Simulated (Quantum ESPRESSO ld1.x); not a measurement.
Values are calculated unless marked as measured or tabulated.
Task: The aim is the astatine ion At3+ in [Hg] 6p2. What will ld1.x (Quantum ESPRESSO 7.5) do with this input?

```
 &input
    zed=85.0,
    iswitch=1,
    rel=0,
    dft='PBESOL',
    config='[Hg] 6p2 7s4',
    prefix='ld1',
    max_out_wfc=37,
    file_charge='ld1.rho',
 /
```

Result: Refused. The program stops in el_config with "wrong occupancy:4": an s shell holds at most 2 electrons.

Output (excerpt):

```
     Program LD1 v.7.5 starts

 %%%%%%%%%%%%%%%%%%%%%%%%%%%%%%%%%%%%%%%%%%%%%%%%%%%%%%%%%%%%%%%%%%%%%%%%%%%%%%
     Error in routine el_config (16):
     wrong occupancy:4
 %%%%%%%%%%%%%%%%%%%%%%%%%%%%%%%%%%%%%%%%%%%%%%%%%%%%%%%%%%%%%%%%%%%%%%%%%%%%%%

     stopping ...
```

Run on one thread of a shared host, so times are rough (Intel(R) Xeon(R) Processor @ 2.60GHz): 0.19 s of CPU time, 1.3 s wall, peak memory 26 MiB.
